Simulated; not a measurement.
Reactions of `[AlH2][SiH]([SiH3])[SiH3]`.

Computed with an electronic-structure code on PBE0-D4/def2-TZVP structures; ΔE is electronic, products minus reactants. CBS: MP2 limit from def2 TZ/QZ plus the TZ coupled-cluster correction, frozen cores. Functionals use def2-TZVPP. Scalar relativity is left out up to krypton. Each species was taken in one conformer, which may not be the lowest.

| reaction | MP2/CBS(def2) (kJ/mol) | B2PLYP (kJ/mol) | CCSD(T)/CBS(def2) (kJ/mol) |
| --- | --- | --- | --- |
| `[AlH2][SiH]([SiH3])[SiH3]` + `C=C[Si](N)(O)F` → `C=C[Si](N)(F)O[SiH3]` + `[AlH2][SiH2][SiH3]` | -88 | -91 | -85 |
| `[AlH2][SiH]([SiH3])[SiH3]` + `CBCC` → `CC[BH][AlH2]` + `C[SiH]([SiH3])[SiH3]` | 71 | 68 | 69 |
| `[AlH2][SiH]([SiH3])[SiH3]` + `BN[SiH2]F` → `[AlH2][SiH2][SiH3]` + `BN([SiH3])[SiH2]F` | -25 | -22 | -21 |
| `[AlH2][SiH]([SiH3])[SiH3]` + `CC1(F)C=C1` → `C[C]1([AlH2])C=C1` + `F[SiH]([SiH3])[SiH3]` | -125 | -112 | -112 |
| `[AlH2][SiH]([SiH3])[SiH3]` + `C=CCOCF` → `C=CC[O][AlH2]` + `FC[SiH]([SiH3])[SiH3]` | -136 | -131 | -126 |
| `[AlH2][SiH]([SiH3])[SiH3]` + `NC(O)=S` → `NC(=S)[O][AlH2]` + `[SiH3][SiH2][SiH3]` | -91 | -95 | -87 |
| `[AlH2][SiH]([SiH3])[SiH3]` + `CBCN` → `CB[CH2][AlH2]` + `N[SiH]([SiH3])[SiH3]` | -141 | -131 | -129 |
| `[AlH2][SiH]([SiH3])[SiH3]` + `FC[SiH2][ZnH]` → `FC[SiH]([SiH3])[SiH3]` + `[AlH2][SiH2][ZnH]` | 7 | 4 | 5 |
| `[AlH2][SiH]([SiH3])[SiH3]` + `[SiH3]C#CS` → `[SiH3]C#CS[SiH3]` + `[AlH2][SiH2][SiH3]` | -50 | -46 | -43 |
| `[AlH2][SiH]([SiH3])[SiH3]` + `C=C([SiH3])[SiH3]` → `C=C([SiH3])[SiH2][SiH3]` + `[AlH2][SiH2][SiH3]` | 19 | 15 | 16 |

Largest T1 diagnostic: 0.017, for `NC(=S)[O][AlH2]`.

Wall-clock times of runs on species here (7 to 15 atoms): PBE0-D4/def2-TZVPP single point (27 runs), 1.4 to 4.3 s each on 2 to 4 threads, plus one NVIDIA H100 GPU for 3 of the runs; CCSD(T)/def2-TZVPP single point (25 runs), 4 s to 9.8 min each on 2 to 4 threads, plus one NVIDIA H100 GPU for 3 of the runs. They ran on various AMD EPYC, Arm Neoverse and Intel Xeon processors (where recorded). Some hosts and some GPUs were shared, so the times are rough. The program was a development build.
